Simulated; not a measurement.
Reactions of C₃H₉AlS (`C[C](C)([AlH2])S`).

Isolated molecules relaxed with PBE0-D4/def2-TZVP; ΔE leaves out vibrations. CCSD(T)/CBS is the MP2 limit (def2-TZVPP, def2-QZVPP) plus CCSD(T) − MP2 in def2-TZVPP, frozen cores. This one scheme is used for every species. Double bonds are as drawn, so ΔE can hold a change between cis and trans. Functionals use def2-TZVPP. For Br outer-core shells are correlated without core-valence functions, which leaves a few kJ/mol of doubt a bond. Scalar relativity is left out up to krypton. Each species was taken in one conformer, which may not be the lowest.

| reaction | PBE-D4 (kcal/mol) | ωB97X-V (kcal/mol) | PBE0-D4 (kcal/mol) | HF/CBS(def2) (kcal/mol) |
| --- | --- | --- | --- | --- |
| `C[C](C)([AlH2])S` + SiH₄ → `CC(C)([SiH3])S` + `[AlH3]` | 0.8 | -0.5 | 0.2 | -0.3 |
| `C[C](C)([AlH2])S` + HBr → `[AlH2][Br]` + `CC(C)S` | -42.4 | -45.2 | -44.4 | -52.4 |
| `C[C](C)([AlH2])S` + `C[Si](O)(F)Cl` → `C[Si](F)(Cl)[O][AlH2]` + `CC(C)S` | -40.3 | -44.4 | -42.0 | -52.3 |
| `C[C](C)([AlH2])S` + `O/C=C/[SiH3]` → `O/C=[CH]\[AlH2]` + `CC(C)([SiH3])S` | -5.2 | -5.1 | -5.1 | -3.7 |
| `C[C](C)([AlH2])S` + `CC#N` → `N#C[CH2][AlH2]` + `CC(C)S` | -5.7 | -6.1 | -6.0 | -8.3 |
| `C[C](C)([AlH2])S` + `N[SiH3]` → `[AlH2][NH][SiH3]` + `CC(C)S` | -28.7 | -30.9 | -29.5 | -35.5 |
| `C[C](C)([AlH2])S` + `C[Si]1(C)CC1` → `C[Si]1([AlH2])CC1` + `CC(C)(C)S` | -2.4 | 0.1 | -1.7 | 0.9 |
| `C[C](C)([AlH2])S` + `C=C(N)[SiH3]` → `C=C([SiH3])[NH][AlH2]` + `CC(C)S` | -27.0 | -28.6 | -27.6 | -31.7 |
| `C[C](C)([AlH2])S` + `CN[SiH3]` → `[AlH2][NH][SiH3]` + `CC(C)(C)S` | -38.9 | -41.7 | -40.1 | -43.7 |

**Question.** Give the CCSD(T)/CBS values in the same order. (An estimate is asked.)

**Answer.** The calculation gave: -0.4, -45.2, -44.6, -5.0, -5.7, -31.1, -0.9, -29.1, -43.4 kcal/mol.

Largest T1 diagnostic: 0.013, for `O/C=[CH]\[AlH2]`.

Wall times of runs on species here (2 to 15 atoms): PBE-D4/def2-TZVPP single point (21 runs), 0.4 to 4.6 s each on 2 to 4 threads, plus one NVIDIA H100 GPU for one of the runs; PBE0-D4/def2-TZVP vibrational analysis (17 runs), 3.5 s to 5.1 min each on 2 to 4 threads. They ran on various AMD EPYC, Arm Neoverse and Intel Xeon processors (where recorded). Some hosts and some GPUs were shared, so the times are rough. The program was a development build.
